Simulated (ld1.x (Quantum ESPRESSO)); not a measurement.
How hard is this C PAW potential?

| Quantity | Value |
| --- | --- |
| Element | C (Z = 6) |
| Generator | ld1.x (Quantum ESPRESSO) 7.5 |
| Type | PAW |
| Functional | PBE |
| Relativity | scalar-relativistic |
| Frozen core | [He] |
| Valence charge | 4 |
| Reference configuration | 2s2 2p2 |
| Partial waves | 2s (bound): rcut 1.40, rcutus 1.55 bohr; 2s channel at -0.4 Ry: rcut 1.40, rcutus 1.55 bohr; 2p (bound): rcut 2.75, rcutus 3.20 bohr; 2p channel at 0.65 Ry: rcut 2.75, rcutus 3.20 bohr |
| Local potential | all-electron potential smoothed inside 2.05 bohr (lloc = -2) |
| Core correction | Bessel-smoothed model core inside 0.80 bohr |
| Augmentation charge | GAUSS, radius 1.00 bohr |

The pseudo-atom Hamiltonian at the reference potential is diagonalised in spherical Bessel functions j_l(qr) that vanish at 20 bohr, with q² up to the cutoff. All-electron valence levels (Ry): 2s -1.0107, 2p -0.3885.

Q: How do the lowest levels (Ry) of each channel move with the cutoff, and are there ghosts?

A:

| cutoff (Ry) | s #1 | s #2 | p #1 | p #2 | d #1 | f #1 | Σ f·Δε (mRy) |
| --- | --- | --- | --- | --- | --- | --- | --- |
| 8 | -1.0025 | -0.0141 | -0.3884 | 0.0334 | 0.0727 | 0.1172 | 16.6 |
| 10 | -1.0071 | -0.0143 | -0.3884 | 0.0327 | 0.0727 | 0.1172 | 7.4 |
| 12 | -1.0090 | -0.0144 | -0.3885 | 0.0323 | 0.0727 | 0.1172 | 3.4 |
| 18 | -1.0104 | -0.0144 | -0.3885 | 0.0322 | 0.0727 | 0.1172 | 0.6 |
| 21 | -1.0106 | -0.0144 | -0.3885 | 0.0322 | 0.0727 | 0.1172 | 0.3 |
| 25 | -1.0106 | -0.0144 | -0.3885 | 0.0322 | 0.0727 | 0.1172 | 0.1 |
| 400 | -1.0107 | -0.0144 | -0.3885 | 0.0322 | 0.0727 | 0.1172 | 0.0 |

Result: no extra level below or beside the all-electron valence levels (s, p, d, f tested); 10 mRy is reached at 10 Ry and 1 mRy at 18 Ry.

Test run stopped at test 1 of 7 (negative rho).

Timing: the run behind this took 2.2 s (wall time) on one thread (processor not recorded).
